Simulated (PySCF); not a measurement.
C5H13Si2 (doublet state).
Z-matrix (Å and degrees, GFN2-xTB geometry), rows numbered from 1:
```
C 
C   1  1.3203
C   2  1.4937  1  124.88
C   3  1.5400  2  111.29  1  -116.59
Si  4  1.9016  3  110.36  2  -172.01
C   4  1.5292  3  111.06  2    63.96
Si  6  1.9013  4  112.84  3   177.43
H   1  1.0773  2  122.17  3   179.08
H   1  1.0783  2  121.62  3    -1.26
H   2  1.0836  1  120.15  3  -178.42
H   3  1.0949  2  108.76  1   123.13
H   3  1.0928  2  109.95  1     5.02
H   4  1.0973  3  107.32  2   -53.63
H   5  1.4623  4  113.02  3   -66.91
H   5  1.4642  4  112.26  3    58.65
H   6  1.0932  4  109.23  3   -59.57
H   6  1.0933  4  109.07  3    55.68
H   7  1.4690  6  108.67  4   158.33
H   7  1.4647  6  110.64  4   -81.74
H   7  1.4651  6  109.72  4    39.42
```

The hyperfine couplings belong to this conformer and change with its torsions.

As a line formula: `C=CC[C@H]([SiH2])C[SiH3]` [radical].

Level of theory: PySCF, UKS B3LYP, pcH-1 on C H Si, non-relativistic, mean-field spin-orbit, GIAO. One conformer (not necessarily the lowest) at the GFN2-xTB geometry, without solvent, vibrations or thermal averaging. Couplings are sensitive to structure, and on GFN2-xTB geometries they can be far from those on DFT ones, by a factor of two or more for some ions and for spin on atoms past the first row. The SCF solution wasn't tested for stability.

(1) Where do the isotropic ENDOR lines of H14/H15, H18/H19/H20, H11, H16, H8 and H13 fall at 1207.8 mT, to first order?

(2) Which pairs are centred on the nuclear Larmor frequency, and which on half the coupling?

Results:

(1) For S = 1/2 in fast tumbling each set of equivalent nuclei gives two lines, ν± = |νn ± a/2| to first order, with νn = g_N μN B/h and μN/h = 7.62259 MHz/T.

```json
{"nuclei": "H14/H15", "isotope": "1H", "g_N": "5.5857", "νn (MHz)": "51.43", "a_iso (MHz)": "27.51", "lower line (MHz)": "37.67", "upper line (MHz)": "65.18"}
{"nuclei": "H18/H19/H20", "isotope": "1H", "g_N": "5.5857", "νn (MHz)": "51.43", "a_iso (MHz)": "12.51", "lower line (MHz)": "45.17", "upper line (MHz)": "57.68"}
{"nuclei": "H11", "isotope": "1H", "g_N": "5.5857", "νn (MHz)": "51.43", "a_iso (MHz)": "4.03", "lower line (MHz)": "49.41", "upper line (MHz)": "53.44"}
{"nuclei": "H16", "isotope": "1H", "g_N": "5.5857", "νn (MHz)": "51.43", "a_iso (MHz)": "-2.15", "lower line (MHz)": "50.35", "upper line (MHz)": "52.50"}
{"nuclei": "H8", "isotope": "1H", "g_N": "5.5857", "νn (MHz)": "51.43", "a_iso (MHz)": "1.79", "lower line (MHz)": "50.53", "upper line (MHz)": "52.32"}
{"nuclei": "H13", "isotope": "1H", "g_N": "5.5857", "νn (MHz)": "51.43", "a_iso (MHz)": "1.51", "lower line (MHz)": "50.67", "upper line (MHz)": "52.18"}
```

(2) Centred on νn, since |a| < 2νn: H14/H15, H18/H19/H20, H11, H16, H8 and H13. No pair has |a| > 2νn.

Means are taken over nuclei equivalent by connectivity, which assumes that they swap fast. The three 1H nuclei of mean +12.5 MHz run from 5.1 to 17.3 MHz in the frozen geometry.

The largest Mulliken spin population is on Si5 (+0.97). The angles at Si5 add up to 335.6°, so it is pyramidal.

Run time: the PySCF run behind this (20 atoms in its input) took 2.9 min of wall time on one thread of Intel Xeon at 2.7 GHz, with a peak memory of 1.2 GiB. The host was shared, so the time is rough.
